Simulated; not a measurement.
Reactions of CH6GaNSi, SMILES `N=C[SiH2][GaH2]`.

Program: an electronic-structure code. Geometries: PBE0-D4/def2-TZVP. ΔE: electronic, gas phase. CBS: MP2 limit from def2 TZ/QZ plus the TZ coupled-cluster correction, frozen cores. This one scheme is used for every species. Double bonds are as drawn, so ΔE can hold a change between cis and trans. DFT in def2-TZVPP. B3LYP here is the variant with VWN-RPA as its local correlation; programs differ in this. For Ga outer-core shells are correlated without core-valence functions, which leaves a few kJ/mol of doubt a bond. Scalar relativity is left out up to krypton. Each species was taken in one conformer, which may not be the lowest. Close contacts that the SMILES don't draw, and that count in the energies: Ga···N 2.14 Å in `N=C[SiH2][GaH2]`; Ga···O 2.21 Å in `OB[NH][GaH2]`.

```json
{"reaction": "`N=C[SiH2][GaH2]` + `[CH3][AlH][OH]` → `[CH3][AlH][O][SiH2][GaH2]` + `C=N`", "CCSD(T)/CBS(def2) (kJ/mol)": "?"}
{"reaction": "`N=C[SiH2][GaH2]` + H–F → `N=C[SiH2]F` + `[GaH3]`", "CCSD(T)/CBS(def2) (kJ/mol)": "-48"}
{"reaction": "`N=C[SiH2][GaH2]` + `C=C` → `C=C[SiH2]C=N` + `[GaH3]`", "CCSD(T)/CBS(def2) (kJ/mol)": "81"}
{"reaction": "`N=C[SiH2][GaH2]` + `NBO` → `OB[NH][GaH2]` + `N=C[SiH3]`", "CCSD(T)/CBS(def2) (kJ/mol)": "37"}
{"reaction": "`N=C[SiH2][GaH2]` + `[SiH3]S` → `S[SiH2][GaH2]` + `N=C[SiH3]`", "CCSD(T)/CBS(def2) (kJ/mol)": "62"}
{"reaction": "`N=C[SiH2][GaH2]` + `B/C=C/O` → `B/C=C\\O[SiH2][GaH2]` + `C=N`", "CCSD(T)/CBS(def2) (kJ/mol)": "-2"}
{"reaction": "`N=C[SiH2][GaH2]` + CH₃NH₂ → `C[NH][GaH2]` + `N=C[SiH3]`", "CCSD(T)/CBS(def2) (kJ/mol)": "19"}
{"reaction": "`N=C[SiH2][GaH2]` + CH₃SH → `C[S][GaH2]` + `N=C[SiH3]`", "CCSD(T)/CBS(def2) (kJ/mol)": "?"}
{"reaction": "`N=C[SiH2][GaH2]` + `O[SiH3]` → `[SiH3]O[SiH2][GaH2]` + `C=N`", "CCSD(T)/CBS(def2) (kJ/mol)": "-49"}
{"reaction": "`N=C[SiH2][GaH2]` + `CCO` → `CC[O][GaH2]` + `N=C[SiH3]`", "CCSD(T)/CBS(def2) (kJ/mol)": "?"}
```

(1) Fill in the missing values. (Estimate.)

Largest T1 diagnostic: 0.015, for `N=C[SiH2][GaH2]`.

Answers

(1) The program gave: `N=C[SiH2][GaH2]` + `[CH3][AlH][OH]` → `[CH3][AlH][O][SiH2][GaH2]` + `C=N`: -47.5 kJ/mol; `N=C[SiH2][GaH2]` + CH₃SH → `C[S][GaH2]` + `N=C[SiH3]`: -23.4 kJ/mol; `N=C[SiH2][GaH2]` + `CCO` → `CC[O][GaH2]` + `N=C[SiH3]`: +14.0 kJ/mol.

Wall-clock times of runs on species here (2 to 14 atoms): PBE0-D4/def2-TZVPP single point (24 runs), 0.15 to 5.5 s each on 2 to 4 threads, plus one NVIDIA H100 GPU for 2 of the runs; CCSD(T)/def2-TZVPP single point (24 runs), 0.25 s to 6.7 min each on 2 to 4 threads, plus one NVIDIA H100 GPU for 4 of the runs; PBE0-D4/def2-TZVP relaxation (24 runs), 0.76 s to 2.4 min each on 2 to 4 threads, plus one NVIDIA H100 GPU for 2 of the runs; PBE0-D4/def2-TZVP vibrational analysis (21 runs), 1.2 s to 2.6 min each on 2 to 4 threads, plus one NVIDIA H100 GPU for 2 of the runs. They ran on various AMD EPYC, Arm Neoverse and Intel Xeon processors (where recorded). Some hosts and some GPUs were shared, so the times are rough. The program was a development build.
